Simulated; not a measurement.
The krypton ion Kr+, configuration [Ar] 3d10 4p5 5p2 (not the ground configuration). Method: scalar-relativistic Kohn-Sham, BLYP, spin-polarised, spherical densities, point nucleus; open shells are filled with parallel spins first; computed with a radial shooting solver on a logarithmic mesh with Libxc functionals.

Normalised radial functions P(r) = r R(r), r in bohr:

```
   r/bohr * 3d up, o 3d down (the largest magnitude, 1.32, reaches the edge; | marks zero, & curves that meet)
 0.001871 &
 0.002496 &
 0.003355 &
 0.004475 &
 0.006017 &
 0.008089 &
  0.01079 &
  0.01451 &
  0.01935 &
  0.02601 &
  0.03497 |&
  0.04664 | &
  0.06271 |   &
  0.08364 |       &
   0.1125 |             &
   0.1512 |                       &
   0.2017 |                                  &
   0.2711 |                                              *o
   0.3616 |                                                      &
   0.4862 |                                                     &
   0.6536 |                                           &
   0.8718 |                             &
    1.172 |              o*
    1.563 |     &
    2.102 |o*
    2.826 &
    3.769 &
    5.067 &
    6.758 &
    9.086 &
    12.22 &
```

3d up: eigenvalue -110.62 eV, 0 radial nodes, <r> = 0.553 bohr, 90 % of the charge inside 0.906 bohr. 3d down: eigenvalue -110.40 eV, 0 radial nodes, <r> = 0.553 bohr, 90 % of the charge inside 0.903 bohr.

Run time: the run behind this took 0.23 s on one thread (processor not recorded).
